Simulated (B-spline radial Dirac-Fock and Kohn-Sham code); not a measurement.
**Auger decay of the M1 hole in Lr⁷⁺**

System: the Lr⁷⁺ ion in the configuration [Rn] 5f10.

Method: independent-particle rates on relativistic LDA orbitals of the hole state (multipoles up to L = 3, Coulomb Auger matrix elements, transition energies from Dirac-Fock). Computed with an atomic code on a B-spline grid. Kinetic energies are configuration averages from the vacuum level; the two-hole energies are estimated from single-hole states.

```
transition  kinetic energy (eV)  width (meV)  share (%)
   M1-M2O5                145.7          315        1.6
   M1-M3N3                359.7          506        2.6
   M1-M4N1                383.2          566        2.9
   M1-M5N1                682.5          750        3.8
   M1-M3N5                767.5          564        2.9
   M1-M3N6               1201.4         4280       21.7
   M1-M3N7               1224.7         5000       25.4
   M1-M3O6               1913.7          350        1.8
   M1-M3O7               1917.1          401        2.0
   M1-M5N7               2216.2          382        1.9
```

Coster-Kronig rates are the weakest part of this model and often come out 1.5 to 2.5 times too large. The listed channels hold 67 % of the non-radiative rate. Summed by principal shells, of 19.7 eV in all: MMN 73.6 %, MMO 14.3 %, MNN 7.0 %, MNO 2.4 %, MMP 2.2 %, MNP 0.3 %.
